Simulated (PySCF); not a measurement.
System: fluoronium with 2 HF, H4F3 (charge +1, singlet). It need not be the lowest isomer of its formula. SMILES: F.F.[FH2+]
Structure (B3LYP-D3(BJ)/def2-TZVP (unnamed code) minimum search):
```xyz
7

F      0.5322     0.6156    -0.0701
H      0.0962     0.1787    -0.9095
H      0.2627     0.2365     0.8623
F     -0.0975    -0.2629     2.0085
H      0.2364     0.0585     2.8277
F     -0.4681    -0.3914    -1.9340
H     -0.2944    -0.1256    -2.8201
```
Charge +1, spin multiplicity 1.

Dispersion corrections to the total energy (kcal/mol) from the dftd3 and dftd4 libraries through PySCF: D3(BJ) without and D4 with the three-body term, each with the damping fitted for the functional named.

```json
[
 {"functional": "TPSSh", "D3(BJ)": "-1.08", "D4": "(withheld)"},
 {"functional": "BLYP", "D3(BJ)": "-1.96", "D4": "-1.39"},
 {"functional": "TPSS", "D3(BJ)": "-1.20", "D4": "-0.83"},
 {"functional": "revPBE", "D3(BJ)": "-2.72", "D4": "(withheld)"},
 {"functional": "B3LYP", "D3(BJ)": "-1.58", "D4": "-0.96"},
 {"functional": "BP86", "D3(BJ)": "-1.34", "D4": "-0.77"},
 {"functional": "PW6B95", "D3(BJ)": "(withheld)", "D4": "-0.50"}
]
```

What belongs in the gaps?


- TPSSh, D4: -0.76
- revPBE, D4: -2.44
- PW6B95, D3(BJ): -0.39
